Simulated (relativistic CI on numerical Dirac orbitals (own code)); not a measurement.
## The 6d ions of charge 1+

These numbers are calculated, not measured: Dirac-Coulomb-Breit CI, orbitals from a KLI potential per configuration, QED by a radiative potential, valence Slater integrals scaled by 0.75 (own radial code, finite nucleus).

Each species is treated in one configuration, given outside its closed core, with all valence electrons in the open shell. Radial values are for the open shell of highest l, unscaled and averaged over j; ζ includes the Breit term. Labels give the leading LS character, summed over repeated terms.

| Ion | Configuration | Its lowest level | LS weight (%) | F² (cm⁻¹) | F⁴ (cm⁻¹) | ⟨r⟩ (bohr) | ⟨r²⟩ (bohr²) | ζ (cm⁻¹) |
| --- | --- | --- | --- | --- | --- | --- | --- | --- |
| Lr⁺ | 6d2 | 3F_2 | 95 | 35380 | 22800 | 2.833 | 9.618 | 1049 |
| Rf⁺ | 6d3 | 4F_3/2 | 90 | 39080 | 25360 | 2.594 | 8.008 | 1720 |
| Db⁺ | 6d4 | 5D_0 | 67 | 42390 | 27660 | 2.411 | 6.881 | 2426 |
| Sg⁺ | 6d5 | 6S_5/2 | 79 | 45420 | 29770 | 2.264 | 6.042 | 3170 |
| Bh⁺ | 6d6 | 5D_4 | 70 | 48230 | 31730 | 2.142 | 5.39 | 3956 |
| Hs⁺ | 6d7 | 4F_9/2 | 76 | 50870 | 33570 | 2.038 | 4.865 | 4786 |
| Mt⁺ | 6d8 | ? | ? | ? | ? | ? | ? | ? |
| Ds⁺ | 6d9 | 2D_5/2 | 100 |  |  | 1.867 | 4.068 | 6586 |

Question: Fill in the row of Mt⁺.

Answer: Its lowest level 3F_4; LS weight (%) 93; F² (cm⁻¹) 53380; F⁴ (cm⁻¹) 35320; ⟨r⟩ (bohr) 1.947; ⟨r²⟩ (bohr²) 4.432; ζ (cm⁻¹) 5662.

NIST ASD lists another ground level for Lr⁺ (1S0), Rf⁺ (2D3/2), Db⁺ (3F2), Sg⁺ (4F3/2), Bh⁺ (0), Hs⁺ (5/2).

At low charge ζ of a weakly bound d or f electron comes out too small.

Cost: 8 timed runs behind this took 0.18 to 0.2 s of wall time each (median 0.19 s), on one thread (processor not recorded).
